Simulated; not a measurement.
All-electron atom: Bh VI in [Rn] 5f14 6d2.

All-electron calculation, non-relativistic Kohn-Sham, r2SCAN, spin-unpolarised, spherical densities, point nucleus; meta-GGA in the generalised Kohn-Sham scheme; relativity is left out, which matters for an element this heavy. Program: a radial shooting solver on a logarithmic mesh with Libxc functionals.

Energy parts (eV):
part                       energy
total                  -999605.84
kinetic                 999437.61
electron-nucleus      -2365382.59
Hartree                 381492.07
exchange-correlation    -15152.94

Orbitals (lengths in bohr, moments of r in powers of bohr; r(max) is where P^2 peaks):
orbital  occ.  eigenvalue (eV)    r(max)
1s          2        -137642.8  0.009380
2s          2        -24700.39   0.05052
2p          6        -24012.18   0.03905
3s          2        -6598.170    0.1352
3p          6        -6250.876    0.1263
3d         10        -5602.380   0.09795
4s          2        -1852.161    0.2890
4p          6        -1682.615    0.2847
4d         10        -1364.759    0.2708
4f         14        -919.3089    0.2238
5s          2        -473.8017    0.5725
5p          6        -401.2274    0.5830
5d         10        -270.4778    0.6065
5f         14        -107.8548    0.6629
6s          2        -114.9201     1.186
6p          6         -92.1111     1.268
6d          2         -56.1649     1.507

The highest occupied level is 6d at -56.165 eV. The electron density at the nucleus is 8.886e+05 e/bohr^3. For comparison, the ionisation energy in NIST's Atomic Spectra Database is 62.1 eV (semi-empirical). In exact Kohn-Sham theory the highest level is minus the ionisation energy, but local and semilocal functionals leave it too shallow, through self-interaction and a potential that decays too fast; potentials with the right tail come closer. Virial ratio -V/T = 2.00017.

Beside tabulated values, note that spin-unpolarised runs miss the spin-polarisation part of the exchange energy of open shells.

Timing: the calculation behind this took 0.13 s of wall time on one thread (processor not recorded).
